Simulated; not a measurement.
Input:

Input:
```yaml
crystal:
  periodic: [false, false, false]
  atoms:
    - {symbol: Al, position_ang: [-0.00000000, -0.00000000, -1.32719352]}
    - {symbol: Cl, position_ang: [0.00000000, 0.00000000, 1.01491269]}
basis:
  gaussian:
    orbitals: 6-31G*
hamiltonian:
  xc: {name: PBE0}
total_charge: -1
magnetization: {spin_polarized: true, initial_magnetization: 1}
```

### Question
Which total energy does the run end on?

### Answer
-702.38631 Eh (PBE0/6-31G*).
